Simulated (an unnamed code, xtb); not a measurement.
## Relative energy of two isomers of C5H7NO

Structure I: `Cc1cc(N)co1`, a singlet. Structure II: `OCc1cc[nH]c1`, a singlet. Both are isolated molecules in the gas phase, relaxed with r2SCAN-D4/def2-SVP; the shapes shown needn't be the lowest conformers.

I (Å):

```yaml
atoms:
  - { symbol: C, position_ang: [0.8183, 2.4097, -1.9610] }
  - { symbol: C, position_ang: [0.3337, 1.0608, -1.5801] }
  - { symbol: C, position_ang: [-0.7829, 0.6186, -0.9168] }
  - { symbol: C, position_ang: [-0.6850, -0.8149, -0.8551] }
  - { symbol: C, position_ang: [0.4931, -1.1339, -1.4877] }
  - { symbol: N, position_ang: [-1.6494, -1.6704, -0.3268] }
  - { symbol: O, position_ang: [1.1081, 0.0087, -1.9339] }
  - { symbol: H, position_ang: [0.1061, 3.1752, -1.6252] }
  - { symbol: H, position_ang: [0.9349, 2.4995, -3.0540] }
  - { symbol: H, position_ang: [1.8007, 2.6266, -1.5089] }
  - { symbol: H, position_ang: [-1.5901, 1.2370, -0.5255] }
  - { symbol: H, position_ang: [-2.1158, -1.2908, 0.4917] }
  - { symbol: H, position_ang: [-1.3001, -2.6021, -0.1248] }
  - { symbol: H, position_ang: [0.9984, -2.0704, -1.7083] }
```

II (Å):

```xyz
14

C     1.0117    1.6470   -1.6269
C     0.0751    0.5731   -1.1597
C    -0.9460    0.6649   -0.1663
C    -1.5362   -0.5825   -0.0598
C     0.0677   -0.7332   -1.6280
N    -0.9126   -1.4155   -0.9522
O     1.4752    1.4280   -2.9446
H     0.6874    1.3021   -3.4919
H     1.9178    1.6783   -0.9960
H     0.5231    2.6385   -1.5143
H    -1.2187    1.5510    0.4065
H    -2.3514   -0.9369    0.5690
H    -1.1506   -2.3874   -1.1024
H     0.6910   -1.2138   -2.3796
```

Runs give these differences E(II) − E(I): GFN2-xTB +2.5 kcal/mol; HF/STO-3G +11.5 kcal/mol (at GFN2-xTB geometries); r2SCAN-D4/def2-SVP//GFN2-xTB −0.5 kcal/mol.

Estimate E(II) − E(I) at the level CCSD(T)/def2-SVP + ΔMP2/def2-TZVPP.

Calculated at CCSD(T)/def2-SVP + ΔMP2/def2-TZVPP: E(II) − E(I) = −4.3 kcal/mol, so structure II lies lower.

How the difference moves with the method:

| level | geometry | E(II) − E(I) (kcal/mol) | departure from the last row (kcal/mol) | job, with rough time for the two |
| --- | --- | --- | --- | --- |
| GFN2-xTB | GFN2-xTB | +2.5 | +6.8 | optimisation |
| HF/STO-3G | GFN2-xTB | +11.5 | +15.8 | single point, 0.32 s |
| r2SCAN-D4/def2-SVP//GFN2-xTB | GFN2-xTB | −0.5 | +3.8 | single point, 3.3 s |
| r2SCAN-D4/def2-SVP | r2SCAN-D4/def2-SVP | −1.5 | +2.8 | optimisation, 46 s |
| HF/def2-SVP | r2SCAN-D4/def2-SVP | −3.7 | +0.6 | part of the CCSD(T) run |
| MP2/def2-SVP | r2SCAN-D4/def2-SVP | −5.3 | −1.0 | part of the CCSD(T) run |
| CCSD(T)/def2-SVP | r2SCAN-D4/def2-SVP | −3.8 | +0.5 | single point |
| CCSD(T)/def2-SVP + ΔMP2/def2-TZVPP | r2SCAN-D4/def2-SVP | −4.3 |  | single point, 53 s |

As drawn, II has 1 C–O, 2 C∷N, 1 O–H in place of 1 C–N, 2 C∷O, 1 N–H (∷ is an aromatic bond).

GFN2-xTB, HF/STO-3G put the two in the other order. r2SCAN-D4/def2-SVP//GFN2-xTB finds them nearly level. The largest departure from CCSD(T)/def2-SVP + ΔMP2/def2-TZVPP is that of HF/STO-3G, 15.8 kcal/mol. The last row adds to CCSD(T) the change of the MP2 difference between the two basis sets, here −0.5 kcal/mol.

With thermal terms from frequencies at re-optimised GFN2-xTB minima (ideal gas, soft modes damped towards free rotors, one conformer each, 298.15 K, 1 atm): the zero-point term adds +0.3 kcal/mol; ΔH is −4.2 and ΔG −3.8 kcal/mol.

The correlated steps freeze 7 core orbitals. Run with the unnamed code, xtb 6.7.1; the last row on 4 threads of Arm Neoverse V1 on a shared host.
